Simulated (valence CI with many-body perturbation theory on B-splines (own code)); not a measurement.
Values are calculated unless marked as measured or tabulated.
# Th57+: magnetic and hyperfine properties of the levels

Method: valence CI with perturbative core correlation (CI+MBPT): five valence electrons over a frozen Dirac-Fock core [Ar] 3d10, a basis of 11 s, 11 p, 10 d, 8 f, 5 g, 2 h functions for each j, with the one-electron correlation potential Σ1, the two-electron term Σ2, the three-electron term Σ3, Breit, model QED; selected CI, second order for the rest, scaled by the run's own slope (own B-spline code, finite nucleus).

No measured spectrum was set against this ion. As an estimate, large intervals hold to a few tenths of a per cent, small ones and those within an open d or f shell to about a per cent. Among the levels kept, up to 2000 cm⁻¹ of a level comes from second order outside the variational space, and about a tenth of that is noise between levels of different J, which matters for small intervals.

A/g_I is the dipole constant over the nuclear g factor μ/I (μ in nuclear magnetons, uniformly magnetised nucleus), B/Q the quadrupole constant per barn. Both hold the static response of the core; the bare values leave it out. Large factors of s and p1/2 electrons are usually good to 5 to 10 %; those of open d and f shells near neutrality can be off by tens of per cent, and small factors of p3/2, d and f electrons come from cancelling terms and can be off by a factor of two or in sign, in half-filled shells by more. B is blank for J = 1/2, where it vanishes, and for nearly pure S terms. Energies count from the lowest level.

Levels are named by their leading jj configuration (3d3/2^4 stands for four electrons in 3d with j = 3/2), which in mixed levels can hold well under half, so a name can repeat and another be missing. Letters in brackets count levels of one name in rising energy.

| Level | E (eV) | g | A/g_I (MHz) | A/g_I bare | B/Q (MHz/b) | B/Q bare |
| --- | --- | --- | --- | --- | --- | --- |
| (4s^2 4p1/2^2 4p3/2) J=3/2 | 0.00 | 1.341 | 124000 | 120000 | 259000 | 253000 |
| (4s^2 4p1/2^2 4d3/2) J=3/2 | 212.56 | 0.784 | 64500 | 64800 | 46400 | 46100 |
| (4s^2 4p1/2 4p3/2^2) J=3/2 | 266.02 | 1.458 | -170000 | -167000 | 16600 | 16100 |
| (4s^2 4p1/2 4p3/2^2) J=5/2 | 273.07 | 1.191 | 423000 | 411000 | -318 | -282 |
| (4s^2 4p1/2^2 4d5/2) J=5/2 | 278.75 | 1.199 | 28500 | 28900 | 35700 | 35400 |
| (4s^2 4p1/2 4p3/2^2) J=1/2 | 282.24 | 0.654 | 1610000 | 1570000 |  |  |
| (4s 4p1/2^2 4p3/2^2) J=5/2 | 408.97 | 1.465 | 995000 | 967000 | 47500 | 46300 |
| (4s 4p1/2^2 4p3/2^2) J=1/2 | 429.24 | 2.045 | 4420000 | 4300000 |  |  |
| (4s 4p1/2^2 4p3/2^2) J=3/2 | 431.21 | 1.177 | -711000 | -693000 | -33400 | -32600 |
| (4s^2 4p1/2 4p3/2 4d3/2) J=5/2 [a] | 477.17 | 0.959 | 316000 | 308000 | -27300 | -26200 |
| (4s^2 4p1/2 4p3/2 4d3/2) J=3/2 [a] | 478.24 | 0.898 | 292000 | 286000 | -157000 | -153000 |
| (4s^2 4p1/2 4p3/2 4d3/2) J=1/2 [a] | 478.32 | 0.190 | 675000 | 662000 |  |  |
| (4s^2 4p1/2 4p3/2 4d3/2) J=7/2 | 484.58 | 1.022 | 310000 | 303000 | 292000 | 285000 |
| (4s^2 4p1/2 4p3/2 4d3/2) J=5/2 [b] | 504.10 | 1.157 | -25300 | -24400 | 274000 | 267000 |
| (4s^2 4p1/2 4p3/2 4d3/2) J=3/2 [b] | 506.78 | 1.193 | 39600 | 38200 | 21900 | 20900 |
| (4s^2 4p1/2 4p3/2 4d3/2) J=1/2 [b] | 507.90 | 1.693 | 673000 | 651000 |  |  |
| (4s^2 4p1/2^2 4f5/2) J=5/2 | 512.34 | 0.847 | 7740 | 9150 | 3740 | 2460 |
| (4s^2 4p1/2^2 4f7/2) J=7/2 | 532.29 | 1.138 | 10600 | 11500 | -2840 | -4770 |
| (4s^2 4p1/2 4p3/2 4d5/2) J=7/2 [a] | 533.61 | 1.307 | -109000 | -106000 | 287000 | 280000 |
| (4s^2 4p1/2 4p3/2 4d5/2) J=9/2 | 541.71 | 1.183 | 234000 | 228000 | 290000 | 283000 |
| (4s^2 4p1/2 4p3/2 4d5/2) J=3/2 [a] | 542.37 | 1.340 | -266000 | -257000 | -103000 | -101000 |
| (4s^2 4p1/2 4p3/2 4d5/2) J=5/2 [a] | 544.98 | 1.117 | 332000 | 325000 | -192000 | -187000 |
| (4s^2 4p3/2^3) J=3/2 | 549.54 | 1.313 | 128000 | 124000 | -276000 | -269000 |
| (4s^2 4p1/2 4p3/2 4d5/2) J=5/2 [b] | 558.50 | 1.282 | -124000 | -120000 | 9090 | 9210 |
| (4s^2 4p1/2 4p3/2 4d5/2) J=7/2 [b] | 560.02 | 1.130 | 275000 | 269000 | -9760 | -9030 |
| (4s^2 4p1/2 4p3/2 4d5/2) J=3/2 [b] | 563.46 | 0.934 | 493000 | 482000 | 27800 | 27200 |
| (4s^2 4p1/2 4p3/2 4d5/2) J=1/2 | 565.41 | 1.212 | -536000 | -518000 |  |  |
| (4s 4p1/2^2 4p3/2 4d3/2) J=5/2 [a] | 618.39 | 1.256 | 756000 | 735000 | 82900 | 80600 |
| (4s 4p1/2^2 4p3/2 4d3/2) J=3/2 [a] | 619.25 | 1.270 | 428000 | 416000 | 150 | -301 |
| (4s 4p1/2^2 4p3/2 4d3/2) J=1/2 [a] | 619.59 | 2.356 | 2420000 | 2360000 |  |  |
| (4s 4p1/2^2 4p3/2 4d3/2) J=7/2 | 625.49 | 1.243 | 722000 | 703000 | 280000 | 273000 |
| (4s 4p1/2^2 4p3/2 4d3/2) J=3/2 [b] | 637.61 | 1.002 | 330000 | 322000 | -143000 | -139000 |
| (4s 4p1/2^2 4p3/2 4d3/2) J=5/2 [b] | 645.67 | 0.922 | -302000 | -293000 | 180000 | 176000 |
| (4s 4p1/2^2 4p3/2 4d3/2) J=1/2 [b] | 645.87 | 0.545 | 706000 | 690000 |  |  |
| (4s 4p1/2^2 4p3/2 4d5/2) J=9/2 | 673.52 | 1.343 | 562000 | 548000 | 292000 | 285000 |
| (4s 4p1/2 4p3/2^3) J=3/2 [a] | 681.64 | 1.553 | 838000 | 814000 | -227000 | -221000 |
| (4s 4p1/2^2 4p3/2 4d5/2) J=5/2 [a] | 685.93 | 1.375 | 878000 | 855000 | -148000 | -144000 |
| (4s 4p1/2^2 4p3/2 4d5/2) J=7/2 [a] | 692.84 | 1.253 | 303000 | 296000 | 166000 | 163000 |
| (4s 4p1/2 4p3/2^3) J=5/2 | 693.27 | 1.306 | 1270000 | 1240000 | -305000 | -297000 |
| (4s 4p1/2^2 4p3/2 4d5/2) J=3/2 [a] | 693.93 | 1.126 | -497000 | -482000 | -143000 | -140000 |

**Question.** Take the isotope of mass number 229, with I = 5/2, μ = 0.46 μN and Q = 3.11 b. What is the hyperfine structure of (4s^2 4p1/2 4p3/2^2) J=1/2?

**Answer.** From the table A = 296000 MHz. Shifts from the centre of gravity in MHz: F = 2: -518000, F = 3: 370000.

Timing: the run behind this took 5.2 min on one thread of Arm Neoverse V1. The host was shared with other jobs, which can slow a run.
